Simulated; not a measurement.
Molecule: C3H8S, net charge 0, singlet state. SMILES: CCCS
Geometry from a B3LYP-D3(BJ)/def2-TZVP optimisation:
```
C
H 1 1.0922
H 1 1.0938 2 106.37
C 1 1.5232 2 109.02 3 117.51
H 4 1.0908 1 111.06 2 -179.23
H 4 1.0920 5 107.05 1 120.69
C 1 1.5275 2 110.32 3 -118.99
H 7 1.0912 1 111.08 2 58.58
H 7 1.0925 8 107.75 1 -122.13
H 7 1.0925 8 107.75 9 -115.92
S 4 1.8277 5 109.07 6 112.19
H 11 1.3437 4 96.79 5 62.42
```
Charge 0, spin multiplicity 1.

Wanted: atomisation energy (electronic, to ground-state atoms), in kcal/mol. Cores are frozen in the correlated levels unless marked. Open shells are spin-unrestricted. Spin-orbit coupling is left out. No relativistic terms. The coupled-cluster limit lacks core correlation, which all-electron functionals hold. CBS(X,Y): correlation extrapolated as X^-3; Hartree-Fock from the larger set. [CCSD(T)-MP2]/basis is that difference in the basis named.

```
level           program  atomisation energy (kcal/mol)
--------------  -------  -----------------------------
HF/STO-3G       unnamed                         1002.1
HF/cc-pV(T+d)Z  unnamed                          798.7
```

Task: Predict the RI-MP2/CBS(aug-cc-pV(T+d)Z,aug-cc-pV(Q+d)Z)+[CCSD(T)-MP2]/aug-cc-pV(T+d)Z result.

Result: 1064.8 kcal/mol, so HF/cc-pV(T+d)Z differs from it by -266.1 kcal/mol.
